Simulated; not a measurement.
The input (input.yaml):

```yaml
crystal:
  periodic: [false, false, false]
  atoms:
    - { symbol: Ge, position_ang: [-0.0218, -0.5429, -0.2444] }
    - { symbol: H, position_ang: [0.8128, 0.8302, 0.9394] }
    - { symbol: F, position_ang: [-0.9268, -1.5712, -1.3292] }
    - { symbol: F, position_ang: [-0.1041, -1.5704, 1.1702] }
    - { symbol: F, position_ang: [1.5085, -0.5812, -1.1026] }
    - { symbol: H, position_ang: [0.1998, 1.5785, 0.8167] }
    - { symbol: Br, position_ang: [-1.4684, 1.8571, -0.2501] }
basis:
  gaussian: { orbitals: def2-SVP }
hamiltonian:
  xc: b3lyp
relax:
  f_tol: 0.15
  max_steps: 25
  restrain:
    - { distance: [0, 6], at: 3.7, k: 30.0 }
    - { distance: [5, 1], at: 1.92, k: 30.0 }
    - { distance: [0, 1], at: 1.51, k: 30.0 }
    - { distance: [5, 6], at: 1.51, k: 30.0 }
```

Command:

```bash
$ dft run input.yaml --threads 2 --pin off --max-ram 3072MiB --backend cpu --events-out ev --progress --plain --runs-dir out
```

Hardware: 2 threads of Intel(R) Xeon(R) Platinum 8488C (Sapphire Rapids), on a shared host.

Problem. Roughly how long does this run take, and how much memory?

Solution. 31 s, with a peak of 0.34 GiB, for 9 ionic steps.
